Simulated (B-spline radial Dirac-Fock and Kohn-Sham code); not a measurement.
## How the levels of astatine move as electrons are removed

Method: relaxed Dirac-Fock hole states (ΔSCF) with Breit and QED corrections and a finite nucleus. Computed with a radial B-spline solver. Each ion is free and in its tabulated ground configuration. Correlation and solid-state effects are left out.

Reference: At²⁵⁺, [Kr] 4d10 4f14, with K (1s) 96422.4 eV, L1 (2s) 18174.8 eV, M3 (3p3/2) 4082.3 eV, N1 (4s) 1688.8 eV, N2 (4p1/2) 1549.3 eV, Kα1 (K-L3) 81527.7 eV, Kβ1 (K-M3) 92340.1 eV, Lα1 (L3-M5) 11443.0 eV. Shifts from it, in eV (a dash: the subshell is empty, belongs to an open shell averaged over j, or its hole state is left out as unreliable):

| ion | configuration | K (1s) | L1 (2s) | M3 (3p3/2) | N1 (4s) | N2 (4p1/2) | Kα1 | Kβ1 | Lα1 |
| --- | --- | --- | --- | --- | --- | --- | --- | --- | --- |
| At²⁶⁺ | [Kr] 4d10 4f13 | +59.7 | +61.0 | +61.4 | +54.3 | +54.1 | -1.24 | -1.71 | -0.51 |
| At²⁷⁺ | [Kr] 4d10 4f12 | +120.9 | +123.5 | +124.3 | +109.6 | +109.1 | -2.53 | -3.39 | -0.95 |
| At²⁸⁺ | [Kr] 4d10 4f11 | +183.6 | +187.6 | +188.6 | +165.9 | +165.2 | -3.88 | -5.04 | -1.33 |
| At²⁹⁺ | [Kr] 4d10 4f10 | +247.7 | +253.2 | +254.4 | +223.1 | +222.2 | -5.29 | -6.65 | -1.64 |
| At³⁰⁺ | [Kr] 4d10 4f9 | ? | ? | ? | ? | ? | ? | ? | ? |
| At³¹⁺ | [Kr] 4d10 4f8 | +380.5 | +389.1 | +390.2 | +340.3 | +338.9 | -8.27 | -9.69 | -2.01 |
| At³²⁺ | [Kr] 4d10 4f7 | +449.1 | +459.3 | +460.2 | +400.2 | +398.7 | -9.84 | -11.11 | -2.06 |

Q: Give the missing shifts for At³⁰⁺.

A: K (1s) +313.4, L1 (2s) +320.4, M3 (3p3/2) +321.6, N1 (4s) +281.3, N2 (4p1/2) +280.1, Kα1 -6.75, Kβ1 -8.20, Lα1 -1.87 (eV).

Over this range K (1s) moves by +449.1 eV and Kα1 by -9.8 eV: a line is a difference of two levels that shift in the same direction.
